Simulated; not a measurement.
The gradient vanishes at this geometry of C2H8AlN (drawn as [CH3][Al]([CH3])[NH2]).

```xyz
12

C     -1.6633    -0.8669    -0.0475
Al     0.0183     0.1279    -0.1266
C      1.5108    -0.1890     1.0964
N      0.1992     1.3807    -1.3711
H     -2.1159    -0.8058     0.9477
H     -1.5020    -1.9315    -0.2477
H     -2.4014    -0.5060    -0.7686
H      2.3850     0.4247     0.8635
H      1.8276    -1.2369     1.0756
H      1.2252     0.0258     2.1317
H      1.0203     1.9484    -1.5051
H     -0.5038     1.6286    -2.0484
```
Charge 0, spin multiplicity 1.

Question: A frequency calculation with PBE0/def2-TZVP, restricted follows. What does it show?

Answer: Minimum. Harmonic wavenumbers (cm⁻¹): 42, 54, 162, 187, 198, 394, 422, 550, 571, 606, 636, 686, 702, 755, 840, 1220, 1221, 1438, 1442, 1447, 1449, 1569, 3034, 3036, 3106, 3107, 3124, 3124, 3606, 3696.
